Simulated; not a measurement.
Species: Re3+. Configuration: [Xe] 4f14 5d4 (the NIST ground configuration).

Calculated with a radial shooting solver on a logarithmic mesh with Libxc functionals: Dirac Kohn-Sham, PBE, spin-unpolarised, spherical densities, point nucleus; open shells are shared between the two j in proportion to 2j + 1; speed of light set to 1370.36 atomic units (10 times the physical value, a model run).

Energy parts (Ry):
total: -31588.3679
kinetic: 31612.2212
electron-nucleus: -75097.0303
Hartree: 12522.1252
exchange-correlation: -625.6839

Orbitals (lengths in bohr, moments of r in powers of bohr):
| orbital | occ. | eigenvalue (Ry) | <r> | <r^4> |
|---|---|---|---|---|
| 1s1/2 | 2 | -4824.788 | 0.02018 | 7.466e-07 |
| 2s1/2 | 2 | -797.7636 | 0.08518 | 0.0001214 |
| 2p1/2 | 2 | -765.2371 | 0.07202 | 0.00007629 |
| 2p3/2 | 4 | -764.3710 | 0.07210 | 0.00007654 |
| 3s1/2 | 2 | -184.8012 | 0.2161 | 0.004216 |
| 3p1/2 | 2 | -169.6792 | 0.2062 | 0.003755 |
| 3p3/2 | 4 | -169.4938 | 0.2064 | 0.003765 |
| 3d3/2 | 4 | -141.3267 | 0.1808 | 0.002549 |
| 3d5/2 | 6 | -141.2776 | 0.1809 | 0.002551 |
| 4s1/2 | 2 | -39.20078 | 0.4807 | 0.09808 |
| 4p1/2 | 2 | -32.84017 | 0.4872 | 0.1079 |
| 4p3/2 | 4 | -32.79777 | 0.4875 | 0.1081 |
| 4d3/2 | 4 | -21.19754 | 0.5022 | 0.1362 |
| 4d5/2 | 6 | -21.18788 | 0.5023 | 0.1364 |
| 5s1/2 | 2 | -7.25439 | 1.130 | 2.993 |
| 4f5/2 | 6 | -5.97090 | 0.5630 | 0.3355 |
| 4f7/2 | 8 | -5.96892 | 0.5631 | 0.3357 |
| 5p1/2 | 2 | -5.36239 | 1.239 | 4.519 |
| 5p3/2 | 4 | -5.35596 | 1.240 | 4.532 |
| 5d3/2 | 1.6 | -2.49651 | 1.651 | 16.60 |
| 5d5/2 | 2.4 | -2.49567 | 1.652 | 16.61 |

The highest occupied level is 5d5/2 at -33.955 eV. The density falls to 0.001 e/bohr^3 at r = 3.39 bohr.

Run time: the calculation behind this took 0.16 s of wall time on one thread (processor not recorded).
